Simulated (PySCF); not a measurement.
Delta-SCF ions had no search for a lower state. Excitations are Tamm–Dancoff values on a coarser integration grid. The basis has no diffuse functions, so Rydberg states are missing or too high.

Cartesian coordinates (Å):
```xyz
15

N      2.1987     0.5166     0.0394
C      0.8976     0.2875     0.0233
C     -0.0401     1.3482     0.1203
C     -1.3868     1.0721     0.0988
C     -1.9181    -0.2605    -0.0186
C     -1.0695    -1.3093    -0.1140
C      0.4092    -1.1237    -0.1002
H      2.8792    -0.2353    -0.0298
H      2.5648     1.4620     0.1223
H      0.3153     2.3767     0.2109
H     -2.0898     1.9065     0.1752
H     -2.9993    -0.4051    -0.0297
H     -1.4397    -2.3335    -0.2047
H      0.8401    -1.7270     0.7236
H      0.8384    -1.5752    -1.0167
```
Charge +1, spin multiplicity 1.

Question: What vertical ionisation energy (Delta-SCF), S1 oscillator strength, vertical electron affinity (Delta-SCF), T1 excitation (TDA), S1–T1 gap (TDA), LUMO, S1 excitation (TDA) and brightest of the four lowest singlets (TDA) does CAM-B3LYP-D3(BJ)/def2-TZVP // B3LYP-D3(BJ)/def2-SVP run with PySCF give?

Answer: 
The vertical ionisation energy (Delta-SCF) is 13.63 eV and the S1 oscillator strength comes out as 0.256. The vertical electron affinity (Delta-SCF) is 5.56 eV and the T1 excitation (TDA) is 2.26 eV. The S1–T1 gap (TDA) is 1.85 eV, the LUMO is -6.24 eV and the S1 excitation (TDA) comes out as 4.11 eV. The brightest of the four lowest singlets (TDA) is 4.11 eV.
